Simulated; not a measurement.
Reactions of CH8FNO2Si2, SMILES `C[SiH](F)N[SiH](O)O`.

Calculated with an electronic-structure code (gas phase, PBE0-D4/def2-TZVP geometries, no zero-point term in ΔE). CCSD(T)/CBS adds triple-zeta CCSD(T) − MP2 to the extrapolated MP2 energy (def2 sets, frozen cores). This one scheme is used for every species. For Se outer-core shells are correlated without core-valence functions, which leaves a few kJ/mol of doubt a bond. Scalar relativity is left out up to krypton. Each species was taken in one conformer, which may not be the lowest.

```
                                                                            reaction  MP2/CBS(def2) (kJ/mol)  CCSD(T)/CBS(def2) (kJ/mol)
             `C[SiH](F)N[SiH](O)O` + `O[SiH2]O` → `C[SiH](F)O[SiH2]O` + `N[SiH](O)O`                     -52                         -52
`C[SiH](F)N[SiH](O)O` + `O[SiH](F)[SiH3]` → `CO[SiH](F)[SiH3]` + `O[SiH](O)N[SiH2]F`                     113                         107
                       `C[SiH](F)N[SiH](O)O` + CH₃NH₂ → `CN[SiH](C)F` + `N[SiH](O)O`                       7                           9
                   `C[SiH](F)N[SiH](O)O` + `P[SeH]` → `C[Se]P` + `O[SiH](O)N[SiH2]F`                      51                          54
                           `C[SiH](F)N[SiH](O)O` + PH₃ → `C[SiH](F)P` + `N[SiH](O)O`                      63                          63
                          `C[SiH](F)N[SiH](O)O` + HCl → `C[SiH](F)Cl` + `N[SiH](O)O`                     -32                         -28
                      `C[SiH](F)N[SiH](O)O` + H₂Se → `C[SiH](F)[SeH]` + `N[SiH](O)O`                       8                          12
```

Largest T1 diagnostic: 0.013, for PH₃.

Wall-clock times of runs on species here (2 to 15 atoms): PBE0-D4/def2-TZVP relaxation (17 runs), 0.65 s to 7.6 min each on 2 to 4 threads, plus one NVIDIA H100 GPU for 3 of the runs; PBE0-D4/def2-TZVP vibrational analysis (14 runs), 1.5 s to 5 min each on 2 to 4 threads. They ran on various AMD EPYC, Arm Neoverse and Intel Xeon processors (where recorded). Some hosts and some GPUs were shared with other jobs. The program was a development build.
